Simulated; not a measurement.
Correlation energies from several functionals, in hartree. Species: H 1s1; Tc+ [Kr] 4d5 5s1; Li+ [He]; Pu83+ [Ne] 3s1. All-electron calculation, non-relativistic Kohn-Sham, PBE, spin-polarised, spherical densities, point nucleus. Program: a radial shooting solver on a logarithmic mesh with Libxc functionals. Every spin shell is full or empty, so the densities are truly spherical. Functionals are evaluated on that one density, not self-consistently.

functional	H	Tc+	Li+	Pu83+
PW92	-0.021956	-3.8810	-0.13413	-1.5827
VWN5	-0.021915	-3.8990	-0.13477	-1.5861
PZ	-0.022096	-3.8727	-0.13351	-1.5888
Wigner	0	-2.0915	-0.10135	-0.57821
Chachiyo	-0.021983	-3.8238	-0.13087	-1.5757
PBE	-0.0057073	-2.1176	-0.044146	-0.46873
PBEsol	-0.0076592	-2.4084	-0.055988	-0.56725
LYP	0	-2.0317	-0.047682	-0.57039
P86	-0.0023858	-2.4006	-0.044681	-1.0797
AM05	-0.019181	-3.6064	-0.11681	-1.4347
OP (B88)	0	-1.9626	-0.060454	-0.54551
TPSS	0	-2.1154	-0.045239	-0.47103
SCAN	0	-2.1183	-0.040212	-0.47927
B95	0	-2.5573	-0.049905	-0.85297
Tao-Mo	0	-2.0352	-0.030653	-0.43323

Run times: 4 timed runs behind this took 0.05 to 0.17 s of wall time each, on one thread (processor not recorded).
